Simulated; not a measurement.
Values are calculated unless marked as measured or tabulated.
Hs10+, configuration [Rn] 5f12 (the NIST ground configuration).

Level of theory: scalar-relativistic Kohn-Sham, PBE, spin-unpolarised, spherical densities, point nucleus (a radial shooting solver on a logarithmic mesh with Libxc functionals).

Energy parts (hartree):
part                        energy
total                  -42598.4715
kinetic                 55448.7938
electron-nucleus      -112159.7758
Hartree                 14744.0336
exchange-correlation     -631.5231

Orbitals (lengths in bohr, moments of r in powers of bohr; r(max) is where P^2 peaks):
| orbital | occ. | eigenvalue (hartree) | <r^4> | <r^2> | r(max) |
|---|---|---|---|---|---|
| 1s | 2 | -6443.043 | 7.694e-08 | 0.0001580 | 0.005744 |
| 2s | 2 | -1293.330 | 9.620e-06 | 0.002312 | 0.03662 |
| 2p | 6 | -991.7112 | 0.00001108 | 0.002341 | 0.03347 |
| 3s | 2 | -347.1175 | 0.0003417 | 0.01500 | 0.1055 |
| 3p | 6 | -266.3424 | 0.0004874 | 0.01764 | 0.1133 |
| 3d | 10 | -214.6680 | 0.0003891 | 0.01498 | 0.09361 |
| 4s | 2 | -101.1685 | 0.006443 | 0.06726 | 0.2340 |
| 4p | 6 | -75.04709 | 0.01018 | 0.08393 | 0.2597 |
| 4d | 10 | -55.35832 | 0.01239 | 0.09048 | 0.2623 |
| 4f | 14 | -36.52626 | 0.01158 | 0.08275 | 0.2219 |
| 5s | 2 | -29.49610 | 0.09590 | 0.2630 | 0.4689 |
| 5p | 6 | -20.89515 | 0.1714 | 0.3492 | 0.5339 |
| 5d | 10 | -13.82012 | 0.2963 | 0.4503 | 0.5882 |
| 5f | 12 | -7.25540 | 0.7277 | 0.6698 | 0.6597 |
| 6s | 2 | -9.35471 | 1.577 | 1.071 | 0.9334 |
| 6p | 6 | -6.93278 | 3.270 | 1.539 | 1.110 |

The highest occupied level is 6p at -188.65 eV. The density falls to 0.001 e/bohr^3 at r = 2.46 bohr.

Cost: the run behind this needed 0.25 s on one thread (processor not recorded).
